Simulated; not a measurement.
Reaction (formal exchange of groups at a C–O bond): `C=CC(=S)OC` + `O[SiH2]N[SiH2]F` → `C[SiH](F)N[SiH2]O` + `C=CC(O)=S`

Gas-phase electronic energies from the program, PBE0-D4/def2-TZVP geometries. CCSD(T)/CBS adds triple-zeta CCSD(T) − MP2 to the extrapolated MP2 energy (def2 sets, frozen cores). DFT in def2-TZVPP. B3LYP here is the variant with VWN-RPA as its local correlation; programs differ in this. Each species was taken in one conformer, which may not be the lowest.

Task: Is it downhill or uphill in electronic energy at CCSD(T)/CBS, and by how much? (Best estimate.)

Result: The calculation gave: Downhill: ΔE = -92.9 kJ/mol.

Task: What do these levels give: PBE, r2SCAN, PBE0, B3LYP, CCSD(T)/def2-TZVPP, SCS-MP2/def2-QZVPP? (An estimate is asked.)

Result: Computed: PBE -92.2, r2SCAN -96.6, PBE0 -94.4, B3LYP -86.3, CCSD(T)/def2-TZVPP -89.5, SCS-MP2/def2-QZVPP -87.3 kJ/mol.

Largest T1 diagnostic among the species: 0.018.

In def2-TZVPP, CCSD(T) changes the Hartree–Fock value by −7.9 kJ/mol (the triples alone add +0.1 kJ/mol) and MP2 changes it by −10.8 kJ/mol. The D4 term adds −4.1 kJ/mol with B3LYP and −2.2 kJ/mol with PBE0; it sums over pairs of atoms, weighted by their polarisabilities, and B3LYP, whose exchange is more repulsive, gets the larger term.

Wall times of runs on species here (9 to 14 atoms): PBE0-D4/def2-TZVPP single point (4 runs), 3.2 to 4 s each on 2 to 4 threads, plus one NVIDIA H100 GPU for one of the runs; PBE0-D4/def2-TZVP vibrational analysis (3 runs), 2.5 to 3.4 min each on 2 to 4 threads. They ran on various AMD EPYC and Arm Neoverse processors. The hosts and some GPUs were shared, so the times are rough. The program was a development build.
